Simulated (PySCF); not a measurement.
Two-component Hartree-Fock for Cf⁸⁶⁺ (californium, charge +86)

Start: [Ne] 3s2. Calculated with PySCF 2.14 in an uncontracted even-tempered set (17 s from 13 bohr⁻², ratio 2.6; 15 p from 17 bohr⁻², ratio 2.6; 6 d from 18 bohr⁻², ratio 2.8; 4 f from 240 bohr⁻², ratio 2.8): generalised Hartree-Fock with the X2C-1e Hamiltonian and a Gaussian nucleus; spin-orbit coupling (SO) screened by Boettger's factors.

```tsv
spinor shell	electrons	ε, screened SO (eV)	weight of nominal j (screened SO)	rms radius, screened SO (bohr)
1s1/2	2	-144824.4	1.000	0.0138
2s1/2	2	-34764.6	1.000	0.0553
2p1/2	2	-33967.2	1.000	0.0460
3s1/2	2	-14102.0	1.000	0.134
```

Where does 2p3/2 lie, and what is the 2p spin-orbit splitting (screened SO)?

At -28569.2 eV, 5398.0 eV above 2p1/2.

| quantity | screened SO |
| --- | --- |
| E (hartree) | -22133.37819 |
| M_J | 0 |
| ⟨J²⟩ | 0.000 |
| ⟨L²⟩ | 0.133 |
| ⟨S²⟩ | 0.133 |

Breit and QED terms are absent; they matter most for the inner s and p1/2 levels.

Densities and radii are taken from the X2C orbitals without a picture-change correction, which distorts them close to the nucleus.
